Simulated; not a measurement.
`F[SiH2]N[Si](F)(Cl)Cl` + H₂ → `F[SiH](Cl)Cl` + `N[SiH2]F` at 700 K and 1 bar (hydrogenolysis of the Si–N bond).

Isolated molecules relaxed with PBE0-D4/def2-TZVP; ΔE leaves out vibrations. CCSD(T)/CBS is the MP2 limit (def2-TZVPP, def2-QZVPP) plus CCSD(T) − MP2 in def2-TZVPP, frozen cores. This one scheme is used for every species. One conformer a species, not always the lowest.

```tsv
species	CCSD(T)/CBS energy (Eh)	H − E (kJ/mol)	S (J/(mol·K))
`F[SiH2]N[Si](F)(Cl)Cl`	-1754.12128	211.8	566.3
H₂	-1.17544	46.8	155.3
`F[SiH](Cl)Cl`	-1309.19911	89.9	382.9
`N[SiH2]F`	-446.07709	173.6	359.9
```

H − E and S are ideal-gas, rigid-rotor, harmonic terms from PBE0-D4/def2-TZVP, for one conformer and one mirror image of each species. The MP2-based limit puts H₂ 0.8 mEh under its directly extrapolated value; such offsets cancel only in part. 1 Eh = 2625.50 kJ/mol, R = 8.31446 J/(mol·K).

**Question.** By hand: ΔE, ΔH, ΔS and ΔG.

**Answer.** ΔE = (-1309.19911) + (-446.07709) − (-1754.12128) − (-1.17544) = 0.02052 Eh = 53.9 kJ/mol. Δ(H − E) = 89.9 + 173.6 − 211.8 − 46.8 = 4.9, so ΔH = 58.8 kJ/mol. ΔS = 382.9 + 359.9 − 566.3 − 155.3 = 21.2 J/(mol·K). ΔG = 58.8 − 700 × (21.2)/1000 = 44.0 kJ/mol.

**Question.** By hand: the equilibrium constant, and the temperature at which ΔG would vanish if ΔH and ΔS stayed fixed.

**Answer.** log₁₀ K = −ΔG/(RT ln 10) = -3.3. ΔG = 0 at ΔH/ΔS = 2774 K, far beyond where these terms or the molecules hold.

ΔH outweighs TΔS. A doubt of 5 kJ/mol in ΔE shifts log₁₀ K by 0.4 here. Other conformers and mirror images would add mixing entropy, several J/(mol·K) or more a flexible species. Modes under 60 cm⁻¹, often nearly free rotors, make the harmonic entropy too high. These are equilibria of isolated gas molecules and say nothing of rates. Largest T1 diagnostic: 0.011 (customary marks: 0.02 for closed shells, 0.045 for open ones).

Wall-clock times of runs on species here (2 to 10 atoms): CCSD(T)/def2-QZVPP single point, 0.15 s on 2 threads; MP2/def2-QZVPP single point (3 runs), 7 to 8.5 s each on 2 threads, plus one NVIDIA H100 GPU for one of the runs; PBE0-D4/def2-TZVP relaxation (4 runs), 0.15 to 74 s each on 2 threads, plus one NVIDIA H100 GPU for one of the runs; PBE0-D4/def2-TZVP vibrational analysis (4 runs), 0.15 to 76 s each on 2 threads, plus one NVIDIA H100 GPU for one of the runs. The processor wasn't recorded. Some GPUs were shared with other jobs. The program was a development build.
